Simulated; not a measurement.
A set of 12 reactions (ligand exchange), with CCSD(T)/CBS values in kJ/mol:

```tsv
reaction	ΔE
`C[O][In]([OH])[O][SiH3]` + `CC(=N)[SiH3]` → `C/C([SiH3])=N\[SiH3]` + `C[O][In]([OH])[OH]`	78.4
`[SiH3][Al]([Cl])[SnH3]` + HCl → `[Cl][SnH3]` + `[SiH3][AlH][Cl]`	-39.6
`[AlH2][SiH2]O[SiH3]` + `C=C(N)Br` → `C=C(Br)N[SiH3]` + `O[SiH2][AlH2]`	51.9
`C=C[SiH](F)O[SiH3]` + HCl → `F[SiH](Cl)O[SiH3]` + `C=C`	-100.0
`F[SiH2]C1C[SiH2]1` + PH₃ → `F[SiH2]P` + `C1C[SiH2]1`	7.5
`F[SiH](F)C[O][AlH2]` + `C=C=N` → `C=C=N[SiH](F)F` + `C[O][AlH2]`	-86.5
`BS[SiH2][SiH2]C` + `CC(=O)O` → `C[SiH2]OC(C)=O` + `BS[SiH3]`	-84.4
`CSC#[C][AlH2]` + `N[SiH2]F` → `F[SiH2][NH][AlH2]` + `C#CSC`	-31.0
`[CH3][Ga]([OH])[OH]` + H₂S → `[OH][Ga]([OH])[SH]` + CH₄	-91.6
`CN[SiH3]` + `C[O][Ga]([OH])[Br]` → `C[O][Ga]([Br])[O][SiH3]` + CH₃NH₂	-54.3
`[CH3][Ge][Br]` + HBr → `[Br][Ge][Br]` + CH₄	-147.8
`CB(C)[SiH2]F` + `B[SeH]` → `B[Se][SiH2]F` + `CBC`	-80.7
```

Program: an electronic-structure code. Geometries: PBE0-D4/def2-TZVP. ΔE: electronic, gas phase. CCSD(T)/CBS is the MP2 limit (def2-TZVPP, def2-QZVPP) plus CCSD(T) − MP2 in def2-TZVPP, frozen cores. This one scheme is used for every species. Functionals use def2-TZVPP. B3LYP here is the variant with VWN-RPA as its local correlation; programs differ in this. Elements past krypton have def2 core potentials. For Br, Ga, Ge, In, Se, Sn outer-core shells are correlated without core-valence functions, which leaves a few kJ/mol of doubt a bond. Scalar relativity is left out up to krypton. Each species was taken in one conformer, which may not be the lowest.

Q: Give the mean, mean absolute and largest difference (level minus CCSD(T)/CBS, kJ/mol) for: PBE-D4, r2SCAN-D4, PBE0-D4, ωB97X-V, B2PLYP, r2SCAN, B3LYP, HF/def2-TZVPP, MP2/def2-TZVPP, SCS-MP2/def2-TZVPP, MP2/def2-QZVPP, SCS-MP2/def2-QZVPP, HF/CBS(def2), CCSD/CBS(def2). (An estimate is asked.)

A: Computed: 
```json
{"level": "PBE-D4", "mean": "2.9", "mean absolute": "10.8", "largest": "27.0"}
{"level": "r2SCAN-D4", "mean": "-1.1", "mean absolute": "5.2", "largest": "-11.7"}
{"level": "PBE0-D4", "mean": "1.4", "mean absolute": "6.9", "largest": "20.0"}
{"level": "ωB97X-V", "mean": "-0.2", "mean absolute": "2.6", "largest": "-8.8"}
{"level": "B2PLYP", "mean": "-2.3", "mean absolute": "3.9", "largest": "-8.8"}
{"level": "r2SCAN", "mean": "-1.4", "mean absolute": "5.5", "largest": "-11.9"}
{"level": "B3LYP", "mean": "-2.1", "mean absolute": "5.5", "largest": "-13.7"}
{"level": "HF/def2-TZVPP", "mean": "-7.1", "mean absolute": "12.7", "largest": "-28.8"}
{"level": "MP2/def2-TZVPP", "mean": "-1.7", "mean absolute": "2.7", "largest": "-6.5"}
{"level": "SCS-MP2/def2-TZVPP", "mean": "-1.9", "mean absolute": "3.7", "largest": "-10.8"}
{"level": "MP2/def2-QZVPP", "mean": "-2.6", "mean absolute": "3.3", "largest": "-9.0"}
{"level": "SCS-MP2/def2-QZVPP", "mean": "-2.8", "mean absolute": "4.1", "largest": "-10.8"}
{"level": "HF/CBS(def2)", "mean": "-7.6", "mean absolute": "13.5", "largest": "-31.3"}
{"level": "CCSD/CBS(def2)", "mean": "-0.4", "mean absolute": "1.6", "largest": "-3.3"}
```

The largest T1 diagnostic in the set is 0.017, for `C[O][In]([OH])[OH]` (customary mark 0.02).

CCSD(T)/CBS is a level of theory with its own doubt, and the functionals carry their triple-zeta basis error, so these figures describe this set and don't rank the functionals.

Wall-clock times of runs on species here (2 to 14 atoms): PBE-D4/def2-TZVPP single point (46 runs), 0.2 to 9 s each on 2 to 4 threads, plus one NVIDIA H100 GPU for 3 of the runs; r2SCAN-D4/def2-TZVPP single point (46 runs), 0.45 to 15 s each on 2 to 4 threads, plus one NVIDIA H100 GPU for 3 of the runs; wB97X-V/def2-TZVPP single point (46 runs), 0.45 to 27 s each on 2 to 4 threads, plus one NVIDIA H100 GPU for 3 of the runs; MP2/def2-QZVPP single point (37 runs), 4.1 to 38 s each on 2 to 4 threads, plus one NVIDIA H100 GPU for 6 of the runs; PBE0-D4/def2-TZVP relaxation (46 runs), 0.6 to 86 s each on 2 to 4 threads, plus one NVIDIA H100 GPU for 6 of the runs; PBE0-D4/def2-TZVP vibrational analysis (33 runs), 1.5 s to 9.2 min each on 2 to 4 threads, plus one NVIDIA H100 GPU for 2 of the runs. They ran on various AMD EPYC, Arm Neoverse and Intel Xeon processors (where recorded). Some hosts and some GPUs were shared with other jobs. The program was a development build.
